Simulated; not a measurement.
The numbers below are computed, except where a source is named.
Ra19+, configuration [Xe] 4f14 5d1. Code: a radial shooting solver on a logarithmic mesh with Libxc functionals. Model: scalar-relativistic Kohn-Sham, PBEsol, spin-polarised, spherical densities, finite nucleus; open shells are filled with parallel spins first (spin-orbit coupling, left out, can overturn this in heavy ions); Fermi nuclear charge, rms radius 5.7211 fm.

Radial electron density D(r) = 4 pi r^2 rho(r):

r (bohr),D(r) (e/bohr),spin D(r)
0.0008493,13.98,-0.0000611
0.001115,20.28,-0.0000879
0.001452,28.65,-0.000123
0.001905,40.11,-0.000170
0.002501,54.74,-0.000227
0.003256,71.68,-0.000290
0.004274,90.71,-0.000356
0.005566,108.2,-0.000411
0.007306,121.2,-0.000447
0.009513,125.4,-0.000454
0.01249,120.4,-0.000385
0.01626,112.3,0.0000399
0.02134,113.1,0.00216
0.02801,132.7,0.0103
0.03648,160.3,0.0338
0.04788,169.3,0.0900
0.06234,148.5,0.181
0.08183,133.4,0.268
0.1066,152.8,0.236
0.1399,157.5,0.0558
0.1821,115.3,0.0207
0.239,97.08,0.370
0.3138,112.4,0.509
0.4086,86.32,0.0668
0.5363,43.83,0.276
0.6983,25.89,1.41
0.9166,12.61,1.55
1.193,2.871,0.594
1.567,0.2136,0.0730
2.04,0.004839,0.00260

D(r) has 4 maxima, at r = 0.00936, 0.0449, 0.126, 0.314 bohr, and minima at 0.0185, 0.0799, 0.226 bohr, inside which lie 1.85, 10.88, 30.24 electrons.

Cost: the run behind this took 0.26 s of wall time on one thread (processor not recorded).
